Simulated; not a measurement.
Isomers of CH3BO2. Gas-phase values, no solvent. One relaxed conformer stands for each flexible species; it need not be the lowest. Strings in code marks are SMILES.

Quantity: vertical ionisation energy (energy after one electron is removed minus that of the parent at the parent's geometry), in eV.

A: `COB=O`
B: `BC(=O)O`
C: `B=C(O)O`
D: `BOC=O` (B–O–C–O torsion 29°)

Order them by vertical ionisation energy (energy after one electron is removed minus that of the parent at the parent's geometry) (lowest first) at the level frozen-core MP2/cc-pVTZ // B3LYP-D3(BJ)/def2-TZVP.

C (8.39 eV), B (11.18 eV), D (11.95 eV), A (12.20 eV)
